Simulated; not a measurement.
An input meant for Ti(C5H4CCH)Cl3 (C₇H₅Cl₃Ti) (charge 0, singlet; atoms displaced at random, 0.08 Å in each coordinate).

```yaml
crystal:
  periodic: [false, false, false]
  atoms:
    - {symbol: Ti, position_ang: [-0.269132, 0.577394, -1.312698]}
    - {symbol: C, position_ang: [0.328629, -0.488006, 0.833239]}
    - {symbol: C, position_ang: [0.866436, -1.912016, 0.457767]}
    - {symbol: C, position_ang: [1.397247, -2.930748, 0.632764]}
    - {symbol: C, position_ang: [-1.236376, -0.143597, 0.742465]}
    - {symbol: C, position_ang: [-1.320086, 1.133938, 0.561183]}
    - {symbol: h, position_ang: [-0.208201, 1.815231, 0.754715]}
    - {symbol: C, position_ang: [0.917844, 0.693738, 0.642756]}
    - {symbol: H, position_ang: [1.981694, -3.773805, 0.534298]}
    - {symbol: H, position_ang: [-1.857432, -1.062763, 0.723769]}
    - {symbol: H, position_ang: [-2.299730, 1.616373, 0.560361]}
    - {symbol: H, position_ang: [0.121994, 2.795556, 0.565562]}
    - {symbol: H, position_ang: [2.056998, 0.669407, 0.700002]}
    - {symbol: Cl, position_ang: [1.666155, 0.456089, -2.172678]}
    - {symbol: Cl, position_ang: [-1.165328, 2.188352, -2.181590]}
    - {symbol: Cl, position_ang: [-1.294615, -1.432228, -2.111088]}
basis:
  gaussian: {orbitals: ANO-RCC-VTZP}
magnetization: {spin_polarized: true, initial_magnetization: 0}
hamiltonian: {xc: {name: B97M-V}}
scf: {omitted_lower_state_checks: [starts]}
```

```sh
$ dft run in.yaml --threads 4 --pin off --events-out ev --progress --plain --max-ram 6963MiB
```

It prints (some lines left out):

```
Error: YAML parse error: error: line 10 column 16: `h` is not an element symbol (H … Og, case-exact)
 8 |     - {symbol: C, position_ang: [-1.236376, -0.143597, 0.742465]}
 9 |     - {symbol: C, position_ang: [-1.320086, 1.133938, 0.561183]}
10 |     - {symbol: h, position_ang: [-0.208201, 1.815231, 0.754715]}
11 |     - {symbol: C, position_ang: [0.917844, 0.693738, 0.642756]}
12 |     - {symbol: H, position_ang: [1.981694, -3.773805, 0.534298]}
```

What is wrong with this run?

An element symbol is wrong. The program refused the input.

The calculation behind this (16 atoms in its input) lasted 0.05 s of wall time on 4 threads of Arm Neoverse V2. The host was shared, so the time is rough. The program was a development build.
